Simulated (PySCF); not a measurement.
Someone meant to run BHANDHLYP/6-31G run with PySCF on HClF₂OSi (SMILES O[Si](F)(F)Cl), singlet, geometry from GFN2-xTB.

Here is a job for PySCF.
```python
from pyscf import gto, scf, dft

mol = gto.M(
    atom='''
O     1.637758   -0.461005   -0.443170
Si    0.120506   -0.269715    0.022409
F    -0.061356   -0.770156    1.525323
F    -0.684548   -1.335858   -0.827396
Cl   -0.615428    1.553356   -0.174176
H     2.386253    0.011123   -0.088718
''',
    basis='6-31g',
    charge=0,
    spin=0,
    verbose=3,
)

mf = dft.RKS(mol)
mf.xc = '50*HF + 0.5*B88, LYP'
mf.kernel()
```

Output, abridged:

```
converged SCF energy = -5386.24573516142
```

**Question.** Diagnose this run.

**Answer.** Exact exchange was typed in per cent. The run ends without an error, but with the wrong result: -5386.24574 Eh against -1025.08859 Eh for the correct input (-4361.16 Eh). Signs: functional in use 50*HF + 0.5*B88, LYP in place of bhandhlyp. Mend: '0.5*HF + 0.5*B88, LYP'.
```diff
 mf = dft.RKS(mol)
-mf.xc = '50*HF + 0.5*B88, LYP'
+mf.xc = 'bhandhlyp'
 mf.kernel()
```
